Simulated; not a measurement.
Starting geometry of a relaxation: ZnH2 (intended: bonds Zn1–H2, Zn1–H3), every atom displaced at random, sigma 0.40 A.

```xyz
3

Zn    -0.0727    -0.0614    -0.1168
H      0.0094    -1.5948    -0.2800
H      0.0633     1.6562     0.3969
```
Charge 0, spin multiplicity 3.

Q: Describe the outcome of relaxing it with frozen-core CCSD(T)/def2-TZVP, unrestricted.

A: After 22 energy evaluations the energy has fallen by 1.88 eV and it ends as separated HZn + H (closest contact H2···H3 3.8 Å). Against the start: No longer counted as bonds: Zn1–H3 (1.80 → 4.09 Å). The end point (Cs): shallow minimum of a very loose contact (lowest mode 38 cm⁻¹).

Final geometry:
```xyz
3

Zn    -0.7229    -0.8277    -1.2017
H      0.1768    -1.4047    -0.0020
H      0.5461     2.2324     1.2038
```

Another start of this set ends 0.194 eV lower at this level (the intended structure, bonds Zn1–H2, Zn1–H3; C2v). At the end point <S²> of the reference = 2.01. Frozen core orbitals: 5, fewer than the noble-gas cores hold. The multiplicity was held at 3; other spin states were not compared, and one may lie lower. Which piece holds the spin is not read from the run. Distances between the pieces and their soft modes are only loosely converged. Bonds are judged by distance (1.2 times the sum of covalent radii, 1.32 for bridging hydrogen, 1.5 where pieces are held stiffly; atoms across a flat four-ring of two O, N, S or halogen bridges, and doubly bridged s-block atoms, are not joined).
